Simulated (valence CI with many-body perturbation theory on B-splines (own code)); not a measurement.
Es¹⁷⁺: one-electron terms

Level of theory: configuration interaction combined with many-body perturbation theory (CI+MBPT): four valence electrons over a frozen Dirac-Fock core [Xe] 4f14 5d10, radial functions for each j: 8 s, 8 p, 9 d, 9 f, 6 g, 3 h, 2 i, with the one-electron correlation potential Σ1, the two-electron term Σ2, the three-electron term Σ3, Breit, model QED; selected CI, second order for the rest, scaled by the run's own slope (own B-spline code, finite nucleus).

No measured spectrum was set against this ion. As an estimate, terms of the open shell hold to a few per cent of their energy, and close levels can change places; configurations with another count of f electrons can be misplaced by thousands of cm⁻¹. Core correlation moves these levels by up to 20000 cm⁻¹, and in measured spectra 5 to 20 % of such shifts remained as error; rates that hang on mixing are uncertain with them.

These are the spectroscopic orbitals of the CI (the correlating ones are not listed), shaped by the core and the other valence electrons. h is the expectation value of the core's Dirac-Fock operator, without the valence repulsion; Σ1 is computed up to l = 3 at one energy for each symmetry, that of its lowest orbital but kept below the first core excitation, so for empty shells it is not the orbital's own correlation shift; Breit and QED include the response of the core.

```tsv
Orbital	h (hartree)	Σ1 (cm⁻¹)	Breit (cm⁻¹)	QED (cm⁻¹)	⟨r⟩ (bohr)
6s1/2	-15.468	-23497	2612	2478	1.087
7s1/2	-9.4774	-7244	1212	1115	1.781
8s1/2	-6.4419	-3337	637	592	2.647
6p1/2	-14.259	-23126	4115	300	1.135
7p1/2	-8.865	-7011	1815	130	1.876
8p1/2	-6.0949	-3369	988	72.2	2.764
6p3/2	-13.082	-19867	1688	370	1.245
7p3/2	-8.2974	-6441	786	170	2.010
8p3/2	-5.7717	-3176	531	97.4	2.924
6d3/2	-11.254	-14119	1053	-119	1.383
7d3/2	-7.3497	-5509	550	-59.9	2.196
8d3/2	-5.2098	-2894	326	-35.0	3.170
6d5/2	-11.049	-13007	575	-41.2	1.413
7d5/2	-7.2444	-5205	307	-20.2	2.231
8d5/2	-5.1474	-2761	191	-11.7	3.211
5f5/2	-14.785	-21641	-128	-374	0.8424
6f5/2	-8.8792	-7967	66.2	-119	1.642
5f7/2	-14.674	-20606	-771	-283	0.8528
6f7/2	-8.8276	-7854	-161	-87.3	1.654
5g7/2	-9.7528		-512	-79.7	1.161
5g9/2	-9.7531		-619	-71.1	1.162
```

Among the shells of the start configuration 5f2 6s2, Σ1 is largest in size for 6s1/2, where it is 0.69 % of h.

Lowest root of each symmetry, sizes in configuration state functions:

```tsv
J	Parity	Roots	Reference	Variational	Second order	Change by selected CI (cm⁻¹)	Change by second order (cm⁻¹)
0	even	3	29	9527	167672	-11609	-15
1	even	2	51	19196	522090	-11402	-34
2	even	6	91	39670	1041016	-9742	-27
3	even	5	86	37660	1126254	-10764	-28
4	even	6	96	37494	1336989	-9119	-44
5	even	2	72	26271	953979	-9035	-42
6	even	2	60	21590	639735	-9327	-34
0	odd	3	11	15267	191484	-9101	-14
1	odd	8	33	37108	418804	-7652	-18
2	odd	11	49	36153	687936	-7461	-49
3	odd	11	54	35114	920447	-7858	-113
4	odd	13	50	34383	1020377	-6013	-97
5	odd	11	39	34879	1018741	-6660	-86
6	odd	8	24	33365	770875	-6218	-74
7	odd	5	13	33183	746381	-6375	-46
8	odd	3	6	28521	437509	-6748	-20
9	odd	1	1	15403	359419	-8835	-29
```

Run time: the run behind this needed 9.9 min on one thread of Intel Xeon at 2.3 GHz. The host was shared with other jobs, which can slow a run.
